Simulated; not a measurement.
Cost and result up the ladder for InCp* (C10H15In) (26 atoms). The state is a singlet with charge 0. Geometry: PBE-D4/def2-SVP.

```xyz
26

In    0.547    1.489    1.876
C     1.513   -2.016    1.029
C     0.698   -0.862    0.520
C    -0.706   -0.650    0.762
C    -1.603   -1.547    1.566
C    -1.125    0.486   -0.017
C    -2.535    0.982   -0.166
C     0.020    0.977   -0.740
C     0.005    2.070   -1.770
C     1.147    0.143   -0.408
C     2.511    0.215   -1.032
H     1.455   -2.890    0.341
H     1.165   -2.369    2.020
H     2.587   -1.759    1.126
H    -2.486   -1.007    1.961
H    -1.077   -2.000    2.430
H    -1.992   -2.390    0.952
H    -2.575    2.069   -0.383
H    -3.060    0.470   -1.004
H    -3.139    0.803    0.746
H    -0.745    2.853   -1.538
H    -0.248    1.674   -2.780
H     0.990    2.570   -1.862
H     2.771    1.245   -1.349
H     2.577   -0.426   -1.940
H     3.306   -0.130   -0.341
```

The program on 2 threads of AMD EPYC 7R13 on a shared host and a share (18 GiB) of an NVIDIA H100 80GB HBM3. Times are rough, and most runs start from the orbitals of an earlier one. ωB97X-V/def2-TZVP serves as the yardstick here, not as an exact answer. Differences are given only for rows in sets of like size (and for xTB, whose basis is part of the method), since another set adds its own error. Binding counts from free atoms at the same level (In doublet, C triplet, H doublet; other spins of the atoms weren't run), without zero-point energy or a counterpoise term.

In the def2 sets In takes a core potential, while STO-3G treats all electrons; there is no spin–orbit coupling. HSE06 is defined as in plane-wave codes, on full-range PBE exchange. Correlated methods freeze 14 core orbitals; core or outer-core shells of In are correlated, in sets that lack core-valence functions. The rows differ in basis, and correlated rows in double-zeta sets carry the largest basis error. Single mean-field runs in def2-TZVP are fitted with def2-universal-jkfit.

Correlated methods converge slowly with the basis, most of all in double-zeta sets.

```json
{"level": "HF/STO-3G", "functions": "92", "wall time": "1.2 s", "binding energy per atom (eV)": "4.08", "difference from ωB97X-V/def2-TZVP (eV)": "–"}
{"level": "PBE-D4/def2-SVP", "functions": "241", "wall time": "1.8 s", "binding energy per atom (eV)": "4.59", "difference from ωB97X-V/def2-TZVP (eV)": "–"}
{"level": "PBE0-D4/def2-SVP", "functions": "241", "wall time": "2 s", "binding energy per atom (eV)": "4.53", "difference from ωB97X-V/def2-TZVP (eV)": "–"}
{"level": "HSE06-D4/def2-TZVP", "functions": "450", "wall time": "2.2 s", "binding energy per atom (eV)": "4.47", "difference from ωB97X-V/def2-TZVP (eV)": "0.06"}
{"level": "PBE-D4/def2-TZVP (with forces)", "functions": "450", "wall time": "2.6 s", "binding energy per atom (eV)": "4.54", "difference from ωB97X-V/def2-TZVP (eV)": "0.12"}
{"level": "r2SCAN0-D4/def2-TZVP", "functions": "450", "wall time": "2.7 s", "binding energy per atom (eV)": "4.38", "difference from ωB97X-V/def2-TZVP (eV)": "-0.03"}
{"level": "r2SCAN-D4/def2-TZVP", "functions": "450", "wall time": "2.8 s", "binding energy per atom (eV)": "4.43", "difference from ωB97X-V/def2-TZVP (eV)": "0.02"}
{"level": "PBE0-D4/def2-TZVP (with forces)", "functions": "450", "wall time": "2.8 s", "binding energy per atom (eV)": "4.47", "difference from ωB97X-V/def2-TZVP (eV)": "0.06"}
{"level": "MP2/def2-TZVP", "functions": "450", "wall time": "3.4 s", "binding energy per atom (eV)": "4.37", "difference from ωB97X-V/def2-TZVP (eV)": "-0.04"}
{"level": "ωB97X-V/def2-TZVP", "functions": "450", "wall time": "3.9 s", "binding energy per atom (eV)": "4.41", "difference from ωB97X-V/def2-TZVP (eV)": "0.00"}
{"level": "CCSD(T)/def2-SVP", "functions": "241", "wall time": "6 s", "binding energy per atom (eV)": "4.27", "difference from ωB97X-V/def2-TZVP (eV)": "–"}
```
